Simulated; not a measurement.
## Molecular dynamics of C2H9BS

Input file:

```yaml
crystal:
  periodic: [false, false, false]
  atoms:
    - { symbol: B, position_ang: [-0.035381, 0.274474, 0.053042] }
    - { symbol: H, position_ang: [-0.124471, -0.276655, 1.229659] }
    - { symbol: C, position_ang: [1.413036, -0.00995, -0.545413] }
    - { symbol: H, position_ang: [1.493883, -1.05776, -0.828066] }
    - { symbol: H, position_ang: [1.58201, 0.579904, -1.442877] }
    - { symbol: H, position_ang: [2.226449, 0.198791, 0.144391] }
    - { symbol: C, position_ang: [-1.400498, 0.021226, -0.730268] }
    - { symbol: H, position_ang: [-1.494956, -1.033824, -0.978657] }
    - { symbol: H, position_ang: [-2.28876, 0.30116, -0.170362] }
    - { symbol: H, position_ang: [-1.413948, 0.577391, -1.664021] }
    - { symbol: S, position_ang: [-0.146925, 2.277912, 0.815372] }
    - { symbol: H, position_ang: [1.137141, 2.461311, 1.097054] }
    - { symbol: H, position_ang: [-0.15738, 0.751117, 1.381748] }
basis:
  gaussian: { orbitals: "6-31G*" }
hamiltonian:
  xc: hf
md:
  timestep: 0.5
  n_steps: 200
  ensemble: nve
  temperature: 300.0
  initial_velocities: maxwell_boltzmann
  seed: 6834
```

Launched with:

```bash
$ dft run input.yaml --threads 1 --pin off --max-ram 2048MiB --backend cpu --events-out ev --progress --plain --runs-dir out
```

It starts at the highest image of a converged band. Of that band: Neighbouring images differ by up to 1.9 eV, so the band resolves the path poorly. A vibrational analysis at the climbing image gives one clearly imaginary mode, 1514i cm⁻¹: a first-order saddle point.

Output, in part (one step line in 4, the closing report, with atoms numbered from 0):

```
md step     0: t =     0.00 fs  T =   300.0 K  F+E_penalty+E_count = -13689.97432356 eV  E_kin = 0.426558 eV  conserved = -13689.54776556 eV  (34 SCF iters)
md step     4: t =     2.00 fs  T =   211.5 K  F+E_penalty+E_count = -13689.84708212 eV  E_kin = 0.300744 eV  conserved = -13689.54633821 eV  (33 SCF iters)
md step     8: t =     4.00 fs  T =   114.0 K  F+E_penalty+E_count = -13689.70792133 eV  E_kin = 0.162023 eV  conserved = -13689.54589880 eV  (26 SCF iters)
md step    12: t =     6.00 fs  T =    94.7 K  F+E_penalty+E_count = -13689.68079668 eV  E_kin = 0.134582 eV  conserved = -13689.54621446 eV  (28 SCF iters)
md step    16: t =     8.00 fs  T =   133.5 K  F+E_penalty+E_count = -13689.73554230 eV  E_kin = 0.189764 eV  conserved = -13689.54577830 eV  (27 SCF iters)
md step    20: t =    10.00 fs  T =   250.8 K  F+E_penalty+E_count = -13689.90380417 eV  E_kin = 0.356636 eV  conserved = -13689.54716830 eV  (32 SCF iters)
md step    24: t =    12.00 fs  T =   279.7 K  F+E_penalty+E_count = -13689.94486453 eV  E_kin = 0.397681 eV  conserved = -13689.54718321 eV  (32 SCF iters)
md step    28: t =    14.00 fs  T =   287.5 K  F+E_penalty+E_count = -13689.95380665 eV  E_kin = 0.408855 eV  conserved = -13689.54495144 eV  (32 SCF iters)
md step    32: t =    16.00 fs  T =   488.5 K  F+E_penalty+E_count = -13690.24264659 eV  E_kin = 0.694516 eV  conserved = -13689.54813019 eV  (31 SCF iters)
md step    36: t =    18.00 fs  T =   617.3 K  F+E_penalty+E_count = -13690.42276774 eV  E_kin = 0.877676 eV  conserved = -13689.54509187 eV  (30 SCF iters)
md step    40: t =    20.00 fs  T =   934.2 K  F+E_penalty+E_count = -13690.87706412 eV  E_kin = 1.328308 eV  conserved = -13689.54875596 eV  (29 SCF iters)
md step    44: t =    22.00 fs  T =  1093.2 K  F+E_penalty+E_count = -13691.09944442 eV  E_kin = 1.554416 eV  conserved = -13689.54502843 eV  (31 SCF iters)
md step    48: t =    24.00 fs  T =  1263.8 K  F+E_penalty+E_count = -13691.34532327 eV  E_kin = 1.796944 eV  conserved = -13689.54837923 eV  (30 SCF iters)
md step    52: t =    26.00 fs  T =  1329.9 K  F+E_penalty+E_count = -13691.43715365 eV  E_kin = 1.890956 eV  conserved = -13689.54619811 eV  (31 SCF iters)
md step    56: t =    28.00 fs  T =  1446.8 K  F+E_penalty+E_count = -13691.60562187 eV  E_kin = 2.057197 eV  conserved = -13689.54842510 eV  (31 SCF iters)
md step    60: t =    30.00 fs  T =  1545.6 K  F+E_penalty+E_count = -13691.74567722 eV  E_kin = 2.197664 eV  conserved = -13689.54801303 eV  (30 SCF iters)
md step    64: t =    32.00 fs  T =  1591.5 K  F+E_penalty+E_count = -13691.80957257 eV  E_kin = 2.262860 eV  conserved = -13689.54671276 eV  (31 SCF iters)
md step    68: t =    34.00 fs  T =  1614.8 K  F+E_penalty+E_count = -13691.84363145 eV  E_kin = 2.296070 eV  conserved = -13689.54756185 eV  (31 SCF iters)
md step    72: t =    36.00 fs  T =  1575.2 K  F+E_penalty+E_count = -13691.78552599 eV  E_kin = 2.239645 eV  conserved = -13689.54588134 eV  (32 SCF iters)
md step    76: t =    38.00 fs  T =  1544.1 K  F+E_penalty+E_count = -13691.74432271 eV  E_kin = 2.195548 eV  conserved = -13689.54877487 eV  (31 SCF iters)
md step    80: t =    40.00 fs  T =  1456.0 K  F+E_penalty+E_count = -13691.61566223 eV  E_kin = 2.070286 eV  conserved = -13689.54537612 eV  (32 SCF iters)
md step    84: t =    42.00 fs  T =  1518.5 K  F+E_penalty+E_count = -13691.70857440 eV  E_kin = 2.159057 eV  conserved = -13689.54951715 eV  (32 SCF iters)
md step    88: t =    44.00 fs  T =  1436.5 K  F+E_penalty+E_count = -13691.58814787 eV  E_kin = 2.042519 eV  conserved = -13689.54562860 eV  (33 SCF iters)
md step    92: t =    46.00 fs  T =  1416.9 K  F+E_penalty+E_count = -13691.56220659 eV  E_kin = 2.014611 eV  conserved = -13689.54759555 eV  (31 SCF iters)
md step    96: t =    48.00 fs  T =  1327.5 K  F+E_penalty+E_count = -13691.43376243 eV  E_kin = 1.887473 eV  conserved = -13689.54628928 eV  (30 SCF iters)
md step   100: t =    50.00 fs  T =  1302.5 K  F+E_penalty+E_count = -13691.39878227 eV  E_kin = 1.851966 eV  conserved = -13689.54681629 eV  (31 SCF iters)
md step   104: t =    52.00 fs  T =  1350.4 K  F+E_penalty+E_count = -13691.46920964 eV  E_kin = 1.920143 eV  conserved = -13689.54906640 eV  (31 SCF iters)
md step   108: t =    54.00 fs  T =  1324.9 K  F+E_penalty+E_count = -13691.42950994 eV  E_kin = 1.883834 eV  conserved = -13689.54567556 eV  (32 SCF iters)
md step   112: t =    56.00 fs  T =  1402.5 K  F+E_penalty+E_count = -13691.54310945 eV  E_kin = 1.994145 eV  conserved = -13689.54896436 eV  (31 SCF iters)
md step   116: t =    58.00 fs  T =  1320.5 K  F+E_penalty+E_count = -13691.42245872 eV  E_kin = 1.877595 eV  conserved = -13689.54486390 eV  (32 SCF iters)
md step   120: t =    60.00 fs  T =  1303.3 K  F+E_penalty+E_count = -13691.40099717 eV  E_kin = 1.853129 eV  conserved = -13689.54786771 eV  (31 SCF iters)
md step   124: t =    62.00 fs  T =  1270.4 K  F+E_penalty+E_count = -13691.35173667 eV  E_kin = 1.806332 eV  conserved = -13689.54540516 eV  (32 SCF iters)
md step   128: t =    64.00 fs  T =  1405.2 K  F+E_penalty+E_count = -13691.54682820 eV  E_kin = 1.998044 eV  conserved = -13689.54878380 eV  (31 SCF iters)
md step   132: t =    66.00 fs  T =  1482.7 K  F+E_penalty+E_count = -13691.65625019 eV  E_kin = 2.108126 eV  conserved = -13689.54812403 eV  (31 SCF iters)
md step   136: t =    68.00 fs  T =  1473.6 K  F+E_penalty+E_count = -13691.64191890 eV  E_kin = 2.095294 eV  conserved = -13689.54662515 eV  (31 SCF iters)
md step   140: t =    70.00 fs  T =  1483.6 K  F+E_penalty+E_count = -13691.65662774 eV  E_kin = 2.109540 eV  conserved = -13689.54708760 eV  (30 SCF iters)
md step   144: t =    72.00 fs  T =  1497.3 K  F+E_penalty+E_count = -13691.67476780 eV  E_kin = 2.128930 eV  conserved = -13689.54583803 eV  (31 SCF iters)
md step   148: t =    74.00 fs  T =  1577.3 K  F+E_penalty+E_count = -13691.79130397 eV  E_kin = 2.242669 eV  conserved = -13689.54863544 eV  (31 SCF iters)
md step   152: t =    76.00 fs  T =  1615.6 K  F+E_penalty+E_count = -13691.84335506 eV  E_kin = 2.297149 eV  conserved = -13689.54620564 eV  (30 SCF iters)
md step   156: t =    78.00 fs  T =  1700.0 K  F+E_penalty+E_count = -13691.96679940 eV  E_kin = 2.417094 eV  conserved = -13689.54970513 eV  (31 SCF iters)
md step   160: t =    80.00 fs  T =  1598.5 K  F+E_penalty+E_count = -13691.81830561 eV  E_kin = 2.272822 eV  conserved = -13689.54548394 eV  (31 SCF iters)
md step   164: t =    82.00 fs  T =  1547.8 K  F+E_penalty+E_count = -13691.74863108 eV  E_kin = 2.200819 eV  conserved = -13689.54781175 eV  (31 SCF iters)
md step   168: t =    84.00 fs  T =  1434.4 K  F+E_penalty+E_count = -13691.58514923 eV  E_kin = 2.039550 eV  conserved = -13689.54559876 eV  (32 SCF iters)
md step   172: t =    86.00 fs  T =  1461.8 K  F+E_penalty+E_count = -13691.62630136 eV  E_kin = 2.078457 eV  conserved = -13689.54784465 eV  (32 SCF iters)
md step   176: t =    88.00 fs  T =  1476.7 K  F+E_penalty+E_count = -13691.64898638 eV  E_kin = 2.099629 eV  conserved = -13689.54935717 eV  (32 SCF iters)
md step   180: t =    90.00 fs  T =  1364.6 K  F+E_penalty+E_count = -13691.48600714 eV  E_kin = 1.940305 eV  conserved = -13689.54570261 eV  (34 SCF iters)
md step   184: t =    92.00 fs  T =  1354.8 K  F+E_penalty+E_count = -13691.47524243 eV  E_kin = 1.926354 eV  conserved = -13689.54888880 eV  (32 SCF iters)
md step   188: t =    94.00 fs  T =  1204.2 K  F+E_penalty+E_count = -13691.25641536 eV  E_kin = 1.712214 eV  conserved = -13689.54420092 eV  (31 SCF iters)
md step   192: t =    96.00 fs  T =  1219.9 K  F+E_penalty+E_count = -13691.28252893 eV  E_kin = 1.734488 eV  conserved = -13689.54804090 eV  (30 SCF iters)
md step   196: t =    98.00 fs  T =  1240.8 K  F+E_penalty+E_count = -13691.31026972 eV  E_kin = 1.764255 eV  conserved = -13689.54601466 eV  (31 SCF iters)
md step   200: t =   100.00 fs  T =  1347.4 K  F+E_penalty+E_count = -13691.46461073 eV  E_kin = 1.915751 eV  conserved = -13689.54885954 eV  (34 SCF iters)
Total energy: -13691.46461073 eV, -503.1520440365 hartree
Atom 0 at    -0.004797     0.709143    -0.081962 Å, force    -0.595709     1.894714    -0.114410 eV/Å
Atom 1 at    -0.527885    -7.716562     6.753725 Å, force     0.018314    -0.572582     0.446638 eV/Å
Atom 2 at     1.332125     0.179377    -0.594873 Å, force     1.057357    -0.946404    -1.276975 eV/Å
Atom 3 at     1.641506    -0.828322    -0.263850 Å, force    -0.042945     0.685986    -0.103642 eV/Å
Atom 4 at     1.106447     0.080030    -1.702637 Å, force     0.706884     0.132137     1.283161 eV/Å
Atom 5 at     2.113764     0.930407    -0.464473 Å, force     0.176963    -0.701964    -0.048588 eV/Å
Atom 6 at    -1.322128     0.278101    -0.786093 Å, force     0.508509    -1.611338    -1.860279 eV/Å
Atom 7 at    -2.184214    -0.064182    -0.261946 Å, force    -0.434745    -0.098886     0.559948 eV/Å
Atom 8 at    -1.608452     1.103348    -1.426172 Å, force    -0.293377     0.246847     0.086599 eV/Å
Atom 9 at    -1.001975    -0.509372    -1.519195 Å, force    -0.825112     0.419382     0.820592 eV/Å
Atom 10 at    -0.127877     2.402854     0.593774 Å, force    -0.475052     0.242772     0.781192 eV/Å
Atom 11 at     1.063003     2.708718     1.088405 Å, force     0.217237    -0.263238    -0.127617 eV/Å
Atom 12 at    -0.545782    -7.154759     6.315409 Å, force    -0.018324     0.572573    -0.446619 eV/Å
Dipole moment:     0.214735    -0.275341    -0.047980 e Å
```

The run went to its last step. The conserved energy stayed within 0.28 meV per atom of its start (net change -0.084 meV per atom), so the integration is sound. The kinetic energy rose, since the run started high on the potential surface and went downhill. It ends in pieces (C2H7BS + H2), so much of that is their flight and rotation, not heat. A run of 0.1 ps of so small a system gives no equilibrium averages. The orbitals stay closed-shell, which can raise the energy where a bond breaks towards radicals; this wasn't checked here.

Between its relaxed ends the band would form B1–S11, H2–H13 and break B1–H2, S11–H13. These pairs go: B1–S11 2.15 → 1.83 Å, H2–H13 1.04 → 0.71 Å, B1–H2 1.30 → 10.86 Å, S11–H13 1.63 → 11.15 Å. In the last frame they stand as after the step (other bonds may differ from the relaxed reactants and products). Also parted: B1–H13 1.42 → 10.15 Å. It ends as C2H7BS + H2. Pairs count as bonded within 1.25 times the sum of covalent radii (0.12 Å more for H–H).

Last frame:

```xyz
13
Properties=species:S:1:pos:R:3
B -0.005 0.709 -0.082
H -0.528 -7.717 6.754
C 1.332 0.179 -0.595
H 1.641 -0.828 -0.264
H 1.106 0.080 -1.703
H 2.114 0.930 -0.465
C -1.322 0.278 -0.786
H -2.184 -0.064 -0.262
H -1.609 1.103 -1.426
H -1.002 -0.509 -1.519
S -0.128 2.403 0.594
H 1.063 2.709 1.088
H -0.546 -7.155 6.315
```

The run took 5.9 min on 1 thread of Arm Neoverse V1 (shared host), peak memory 0.15 GiB.
